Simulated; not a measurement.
Cs3+, configuration [Kr] 4d10 5s2 5p4.

Calculated with a radial shooting solver on a logarithmic mesh with Libxc functionals: Dirac Kohn-Sham, BLYP, spin-unpolarised, spherical densities, finite nucleus; open shells fill j = l - 1/2 first; Fermi nuclear charge, rms radius 4.8041 fm.

Energy parts (eV):
total: -211935.19
kinetic: 225693.48
electron-nucleus: -513815.75
Hartree: 81424.64
exchange-correlation: -5237.57

Orbitals (lengths in bohr, moments of r in powers of bohr; <r^-3> diverges for s and p1/2; r(max) is where P^2 peaks; r(90%) holds 90 % of the orbital's charge):
orbital  occ.  eigenvalue (eV)  <r^-3>  r(90%)   <1/r>   r(max)
1s1/2       2        -35803.51       -  0.0470   59.40  0.01678
2s1/2       2        -5639.251       -   0.173   13.92  0.09503
2p1/2       2        -5307.660       -   0.154   13.90  0.07269
2p3/2       4        -4955.225    5926   0.162   12.73  0.07766
3s1/2       2        -1195.559       -   0.439   4.988   0.2727
3p1/2       2        -1056.964       -   0.434   4.901   0.2592
3p3/2       4        -989.4371    1163   0.451   4.611   0.2702
3d3/2       4        -745.6869   188.0   0.426   4.470   0.2185
3d5/2       6        -731.3472   172.7   0.431   4.396   0.2216
4s1/2       2        -249.1852       -   1.000   2.037   0.6426
4p1/2       2        -199.4280       -    1.05   1.930   0.6563
4p3/2       4        -185.6015   238.6    1.09   1.836   0.6805
4d3/2       4        -104.6326   30.79    1.25   1.603   0.7155
4d5/2       6        -102.3320   28.03    1.27   1.579   0.7237
5s1/2       2         -53.6785       -    2.40  0.7898    1.516
5p1/2       2         -40.6244       -    2.71  0.6977    1.669
5p3/2       2         -38.6330   34.35    2.81  0.6681    1.734
6s1/2       0         -19.1956       -    5.13  0.3538    3.476
4f5/2       0         -18.2766   1.989    2.81  0.8815   0.9178
4f7/2       0         -18.1434   1.933    2.84  0.8732   0.9261

The highest occupied level is 5p3/2 at -38.633 eV. Summed over all electrons, <r^2> = 37.41 bohr^2, which gives a Langevin (diamagnetic) susceptibility term of -29.6 x 10^-6 cm^3/mol. The electron density at the nucleus is 2.964e+05 e/bohr^3. For comparison, the ionisation energy in NIST's Atomic Spectra Database is 43 eV (theoretical). In exact Kohn-Sham theory the highest level is minus the ionisation energy, but local and semilocal functionals leave it too shallow, through self-interaction and a potential that decays too fast; potentials with the right tail come closer. The density falls to 0.001 e/bohr^3 at r = 3.61 bohr.

Beside tabulated values, note that spin-unpolarised runs miss the spin-polarisation part of the exchange energy of open shells.

The calculation behind this took 0.17 s on one thread (processor not recorded).
